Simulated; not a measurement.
Computed with an electronic-structure code on PBE0-D4/def2-TZVP structures; ΔE is electronic, products minus reactants. CCSD(T)/CBS adds triple-zeta CCSD(T) − MP2 to the extrapolated MP2 energy (def2 sets, frozen cores). This one scheme is used for every species. Functionals use def2-TZVPP. HSE06 is defined as in plane-wave codes. Each species was taken in one conformer, which may not be the lowest.

Consider the cleavage of the Si–B bond: `OB[SiH3]` + `N=C=O` → `O=C=N[SiH3]` + `BO`.

```json
{"level": "B97M-V", "ΔE (kJ/mol)": "-101.7"}
{"level": "HSE06-D4", "ΔE (kJ/mol)": "-98.3"}
{"level": "CAM-B3LYP-D4", "ΔE (kJ/mol)": "-114.6"}
{"level": "PBE-QIDH", "ΔE (kJ/mol)": "-110.6"}
{"level": "BHLYP", "ΔE (kJ/mol)": "-122.3"}
{"level": "CAM-B3LYP", "ΔE (kJ/mol)": "-114.5"}
{"level": "CCSD/def2-SVP", "ΔE (kJ/mol)": "-110.2"}
{"level": "CCSD/CBS(def2)", "ΔE (kJ/mol)": "-113.4"}
```

(1) What does CCSD(T)/CBS give? (Best estimate.)

Largest T1 diagnostic among the species: 0.018.

## Answers

(1) Computed: -109.6 kJ/mol. The listed levels differ from it by 7.9, 11.3, -5.0, -1.0, -12.7, -4.9, -0.6, -3.8 kJ/mol.

From r2SCAN to r2SCAN0 (25 % exact exchange), in def2-TZVPP and without D4, ΔE moves by −6.1 kJ/mol. Leaving LDA and LC-ωPBE aside and taking each functional with its dispersion term where it has one, the values, not all of them listed here, spread over 33.9 kJ/mol, from BHLYP-D4 to PBE-D4. At CCSD(T), def2-SVP lies +3.0 kJ/mol from the extrapolated value and def2-TZVPP +1.5 kJ/mol.

CCSD(T)/CBS has its own doubt, a few kJ/mol and more with outer-core shells, so smaller differences from it don't rank the levels.

Wall times of runs on species here (4 to 8 atoms): CCSD(T)/def2-SVP single point (4 runs), 0.3 to 1.5 s each; BHLYP-D4/def2-TZVPP single point (4 runs), 0.66 to 2.1 s each; B3LYP-D4/def2-TZVPP single point (4 runs), 0.85 to 2.6 s each; PBE0-D4/def2-TZVP vibrational analysis (4 runs), 13 to 57 s each. They ran on 2 threads of Arm Neoverse V1 (where recorded). Some hosts were shared, so the times are rough. The program was a development build.
